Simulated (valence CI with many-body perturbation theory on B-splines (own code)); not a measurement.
# Run record, Ds38+

Calculated by relativistic CI+MBPT: four valence electrons over a frozen Dirac-Fock core [Xe] 4f14, radial functions for each j: 9 s, 9 p, 10 d, 8 f, 5 g, 3 h, 1 i, with the one-electron correlation potential Σ1 (screened to all orders), the two-electron term Σ2, the three-electron term Σ3, Breit, model QED; selected single and double excitations, second order for the rest (own B-spline code, finite nucleus).

Command, and the settings that its task file holds:

```sh
python run_cv.py task.json out
```

```
atom Ds  Z=110  mass_number=282  rms_radius_fm=6.0522
core [Xe] 4f14
valence 5d4
avg = 1
basis = L
breit = 1
cap = 40000
capref = 1200
cscale = 1
de = 0.0
dress = 0
eps = 2e-08
h = 0.27
hh = 1
l2 = 3
lcore = 6
maxit = 60
n2 = 5
natural = 1
nlev = 60
nno = [6, 6, 7, 6, 4, 3, 1]
nroot = 26
nsp = [3, 3, 3, 2, 1, 0, 0]
pt2 = 1
qed = 1
rpa = 1
s1 = 1
s2 = 1
s3 = 1
screen = 1
tol = 2e-05
```

**Question.** Roughly how long does this run take on one core of AMD EPYC 7B13 (Zen 3), and how much memory?

**Answer.** 2.6 min on 1 thread of AMD EPYC 7B13 (Zen 3), with other jobs on the host, peak memory 1.3 GiB.

Log. The first blocks belong to the next ion, which gives the ionisation energy. Fields: 2J, parity (1 odd), roots, reference size, generating configurations, candidates as configurations/state functions, variational space P, stored matrix elements, Davidson steps; e2 is the range of second-order energies in hartree. The first line gives the box (bohr), its intervals, the orbitals and the steps of their self-consistent field. Window is the range of levels sought, series limit the energy at which the first omitted orbital would enter, core excitation an estimate of the first excitation out of the core, left out the lowest levels not solved, and shifts from estimates the range by which levels moved from their first estimate, all in cm⁻¹.

```
rmax 4.8 intervals 58 orbitals 81 references ['5d4', '5d3 5f', '5d3 6s', '5d3 6p', '5d2 5f2'] scf 4 t 1.9
2J=3 par=0 roots 2 ref 47 generators 3 cand 3045/7515 P 1102/2792 nnz 2.3e+06 it 5
2J=3 par=0 roots 2 ref 47 generators 8 cand 6248/15677 P 1659/4235 nnz 4.7e+06 it 5
   second order: generators 13 cand 8446/21361 e2 -0.00002 -0.00001
reference levels 1073, estimated 34, window 1017236 1/cm; series limit 5988345, core excitation 1271545
2J=0 par=0 roots 5 ref 34 generators 9 cand 13753/34139 P 2954/5913 nnz 6.1e+06 it 4
2J=0 par=0 roots 5 ref 34 generators 15 cand 19177/50074 P 3999/8304 nnz 9.8e+06 it 5
   second order: generators 23 cand 21220/56161 e2 -0.00005 -0.00001
2J=2 par=0 roots 4 ref 69 generators 6 cand 13507/93941 P 1519/7996 nnz 1.5e+07 it 5
2J=2 par=0 roots 4 ref 69 generators 11 cand 16961/117428 P 3196/16949 nnz 5.6e+07 it 5
   second order: generators 19 cand 22905/165383 e2 -0.00006 -0.00004
2J=8 par=0 roots 7 ref 129 generators 8 cand 15403/188311 P 993/7989 nnz 1.5e+07 it 4
2J=8 par=0 roots 7 ref 129 generators 14 cand 17782/233532 P 2996/25416 nnz 1.3e+08 it 5
   second order: generators 24 cand 23456/334782 e2 -0.00015 -0.00008
2J=4 par=0 roots 8 ref 117 generators 9 cand 13835/142653 P 1128/7990 nnz 1.4e+07 it 5
2J=4 par=0 roots 8 ref 117 generators 16 cand 20641/218910 P 3526/25982 nnz 1.2e+08 it 8
   second order: generators 26 cand 25774/266685 e2 -0.00009 -0.00004
2J=6 par=0 roots 6 ref 121 generators 6 cand 15422/181109 P 962/7990 nnz 1.5e+07 it 5
2J=6 par=0 roots 6 ref 121 generators 12 cand 20791/265366 P 2887/24713 nnz 1.3e+08 it 5
   second order: generators 20 cand 23542/312578 e2 -0.00012 -0.00007
2J=10 par=0 roots 2 ref 103 generators 2 cand 4284/30358 P 978/7998 nnz 1.7e+07 it 4
2J=10 par=0 roots 2 ref 103 generators 6 cand 14492/169141 P 2513/21054 nnz 1e+08 it 5
   second order: generators 13 cand 18963/252551 e2 -0.00009 -0.00008
2J=12 par=0 roots 2 ref 84 generators 2 cand 3800/23814 P 1228/7999 nnz 1.7e+07 it 4
2J=12 par=0 roots 2 ref 84 generators 7 cand 16748/190743 P 2692/18098 nnz 7.6e+07 it 5
   second order: generators 11 cand 18230/219842 e2 -0.00007 -0.00006
left out: unestimated 1867903, estimated none, shifts from estimates -77 to 24
operators 7.7
```

The Davidson iterations converged.

No measured spectrum was set against this ion. As an estimate, large intervals hold to a few tenths of a per cent, small ones and those within an open d or f shell to about a per cent. The list stops below the first excitations out of the core. Only levels of the ground parity were solved; by the run's estimate the other parity begins above the list, which can be wrong where configurations are misplaced.

```
Valence energy                            : -211.1642 hartree
Ionisation energy                         : 1371.4 eV (NIST: 1369 ± 4 eV (theoretical))
Reference configurations for the orbitals : 5d4, 5d3 5f, 5d3 6s, 5d3 6p, 5d2 5f2
Radial orbitals                           : 81
Box radius                                : 4.832 bohr
Largest variational space                 : 25982
Lowest levels                             : (5d3/2^4) J=0 0, (5d3/2^3 5d5/2) J=1 264460, (5d3/2^3 5d5/2) J=4 297570, (5d3/2^3 5d5/2) J=2 304620, (5d3/2^3 5d5/2) J=3 312070, (5d3/2^2 5d5/2^2) J=2 [a] 550600, (5d3/2^2 5d5/2^2) J=0 [a] 551940, (5d3/2^2 5d5/2^2) J=4 [a] 561620, (5d3/2^2 5d5/2^2) J=3 [a] 564250, (5d3/2^2 5d5/2^2) J=5 576030, (5d3/2^2 5d5/2^2) J=6 585970, (5d3/2^2 5d5/2^2) J=1 586780, (5d3/2^2 5d5/2^2) J=3 [b] 593720, (5d3/2^2 5d5/2^2) J=4 [b] 598530 cm⁻¹
```

Levels are named by their leading jj configuration (3d3/2^4 stands for four electrons in 3d with j = 3/2), which in mixed levels can hold well under half, so a name can repeat and another be missing. Letters in brackets count levels of one name in rising energy.
